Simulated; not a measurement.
A set of 12 reactions (substitution), with CCSD(T)/CBS values in kJ/mol:

```csv
reaction,ΔE
`[CH3][InH][Br]` + `CC(O)S` → `COC(C)S` + `[Br][InH2]`,62.7
`CC1=CCCCC1` + `O[SiH](Cl)[GeH3]` → `CO[SiH](Cl)[GeH3]` + `C1=CCCCC1`,75.4
`CBOC(C)=O` + `C=CN[SiH2]Cl` → `C=CN(C)[SiH2]Cl` + `BOC(C)=O`,75.4
`C#[C][Ge]([Cl])([Cl])[Cl]` + `O[SiH3]` → `C#CO[SiH3]` + `[Cl][GeH]([Cl])[Cl]`,108.3
`CC1CCCS1` + `[F][AlH][SeH]` → `C[Se][AlH][F]` + `C1CCSC1`,21.2
`OCO` + `NBF` → `OCNBF` + H₂O,0.1
`CCC(C)(C)C` + `N[SiH2][SiH3]` → `CN[SiH2][SiH3]` + `CC(C)(C)C`,37.3
`OCBO[SiH3]` + `NBF` → `OCNBF` + `BO[SiH3]`,48.6
`O=C[O][SnH3]` + `CC(C)(C)O` → `CC(C)(C)OC=O` + `[OH][SnH3]`,28.5
`[CH3][Ga]([F])[SeH]` + `N=CS` → `CSC=N` + `[F][GaH][SeH]`,39.8
`OCO` + `CBO` → `CBOCO` + H₂O,0.7
`C=CCF` + `N=O` → `C=CN=O` + `CF`,-19.8
```

Isolated molecules relaxed with PBE0-D4/def2-TZVP; ΔE leaves out vibrations. CCSD(T)/CBS is the MP2 limit (def2-TZVPP, def2-QZVPP) plus CCSD(T) − MP2 in def2-TZVPP, frozen cores. This one scheme is used for every species. DFT in def2-TZVPP. B3LYP here is the variant with VWN-RPA as its local correlation; programs differ in this. Elements past krypton have def2 core potentials. For Br, Ga, Ge, In, Se, Sn outer-core shells are correlated without core-valence functions, which leaves a few kJ/mol of doubt a bond. Scalar relativity is left out up to krypton. One conformer a species, not always the lowest.

(1) Give the mean, mean absolute and largest difference (level minus CCSD(T)/CBS, kJ/mol) for: PBE-D4, PBE0-D4, B3LYP-D4, ωB97X-V, ωB97M-V, B2PLYP, PBE, r2SCAN, PBE0, MP2/def2-TZVPP, SCS-MP2/def2-TZVPP, CCSD/def2-TZVPP, MP2/CBS(def2), CCSD/CBS(def2). (Best estimate.)

The largest T1 diagnostic in the set is 0.017, for `O=C[O][SnH3]` (customary mark 0.02).

CCSD(T)/CBS is a level of theory with its own doubt, and the functionals carry their triple-zeta basis error, so these figures describe this set and don't rank the functionals.

## Answers

(1) The calculation gave: 
| level | mean | mean absolute | largest |
| --- | --- | --- | --- |
| PBE-D4 | -4.3 | 6.9 | -24.9 |
| PBE0-D4 | -2.7 | 5.4 | -20.5 |
| B3LYP-D4 | -4.9 | 6.6 | -19.1 |
| ωB97X-V | -2.9 | 5.0 | -16.3 |
| ωB97M-V | -1.0 | 3.9 | -12.0 |
| B2PLYP | -2.2 | 4.9 | -10.0 |
| PBE | -3.7 | 8.5 | -27.8 |
| r2SCAN | -2.2 | 6.7 | -17.6 |
| PBE0 | -2.2 | 6.8 | -23.3 |
| MP2/def2-TZVPP | 1.2 | 2.9 | 11.2 |
| SCS-MP2/def2-TZVPP | -0.6 | 2.8 | 7.3 |
| CCSD/def2-TZVPP | 0.3 | 2.3 | 5.8 |
| MP2/CBS(def2) | 1.4 | 3.2 | 8.5 |
| CCSD/CBS(def2) | 0.5 | 1.2 | 3.9 |

Wall times of runs on species here (3 to 20 atoms): PBE0-D4/def2-TZVPP single point (44 runs), 0.2 to 15 s each on 2 to 4 threads, plus one NVIDIA H100 GPU for 6 of the runs; wB97X-V/def2-TZVPP single point (44 runs), 0.5 to 38 s each on 2 to 4 threads, plus one NVIDIA H100 GPU for 6 of the runs; MP2/def2-QZVPP single point (33 runs), 4.2 to 50 s each on 2 to 4 threads, plus one NVIDIA H100 GPU for 10 of the runs; PBE0-D4/def2-TZVP vibrational analysis (32 runs), 0.8 s to 3.5 min each on 2 to 4 threads, plus one NVIDIA H100 GPU for 5 of the runs. They ran on various AMD EPYC, Arm Neoverse and Intel Xeon processors (where recorded). Some hosts and some GPUs were shared with other jobs. The program was a development build.
